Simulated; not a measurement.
Coupled-cluster diagnostics for CoSi₆.

Geometry of the doublet (r2SCAN-D4/def2-SVP):

```xyz
7

Co   -1.4245   -0.1717    0.5187
Si    0.2458    0.7647   -1.5065
Si    0.5587    0.8747    0.9195
Si   -1.2513    2.0393   -0.1073
Si    1.9462   -0.5840   -0.3928
Si    0.3919   -1.4703    1.4724
Si   -0.4667   -1.4528   -0.9039
```

Correlated methods freeze 35 core orbitals; core or outer-core shells of Co are correlated, in sets that lack core-valence functions. In CCSD on the charge 0 doublet the largest single amplitude is 0.29, so its Hartree–Fock determinant may place the open shell otherwise than the density functionals do. The geometry of the doublet was relaxed on an unsound state (⟨S²⟩ 1.05, where a pure state has 0.75). At PBE0-D4/def2-TZVP a triplet of charge 1 lies 0.73 eV below the restricted singlet at the same geometry. The structure comes from a short search, and lower isomers may exist.

Geometry of the charge 0 quartet (r2SCAN-D4/def2-SVP):

```xyz
7

Co    0.175   -1.383    1.413
Si   -1.111    1.677   -0.566
Si    0.976    0.781    0.421
Si   -1.062    0.613    1.708
Si    0.504    0.437   -1.981
Si    1.497   -1.371   -0.547
Si   -0.979   -0.755   -0.448
```

Geometry of the charge 0 sextet (r2SCAN-D4/def2-SVP):

Cartesian coordinates in Å:
```
Co -0.818 0.058 -1.357
Si -1.084 0.207 1.113
Si 0.588 -1.319 0.129
Si -1.726 -1.738 -0.180
Si 1.321 0.461 1.584
Si 1.608 0.413 -1.166
Si 0.111 1.918 -0.123
```

Q: Estimate the CCSD(T) correlation energy, the shares of MP2 and (T), T1 and the reference's ⟨S²⟩ for: charge 0, doublet, own geometry in def2-SVP; charge 0, quartet, own geometry in def2-SVP; charge 0, sextet, own geometry in def2-SVP; charge 1, singlet, vertical in def2-SVP; and the rough time on 4 threads of Arm Neoverse V1 on a shared host.

A: 
```
                          state     basis  correlation (eV)  MP2 share (%)  (T) share (%)     T1  ⟨S²⟩ (pure)  wall time                                                            remarks
charge 0, doublet, own geometry  def2-SVP           -28.418           86.7            8.4  0.097  2.77 (0.75)    1.8 min                    large T1 (0.097), spin-contaminated (⟨S²⟩ 2.77)
charge 0, quartet, own geometry  def2-SVP           -28.004           94.1            7.3  0.054  4.05 (3.75)    1.9 min                    large T1 (0.054), spin-contaminated (⟨S²⟩ 4.05)
 charge 0, sextet, own geometry  def2-SVP           -28.055           93.1            7.8  0.063  8.92 (8.75)    2.1 min                    large T1 (0.063), spin-contaminated (⟨S²⟩ 8.92)
    charge 1, singlet, vertical  def2-SVP           -33.051           86.2           12.6  0.147  0.00 (0.00)    2.1 min  flagged by the program, large T1 (0.147), restricted SCF unstable
```
Customary marks for T1 are 0.02 (closed shells), 0.045 (open shells) and about 0.05 (3d metals). T1 exceeds 0.02 in 4 of 4 rows and 0.045 in 4; the higher it lies, the less the single-reference result can be trusted.
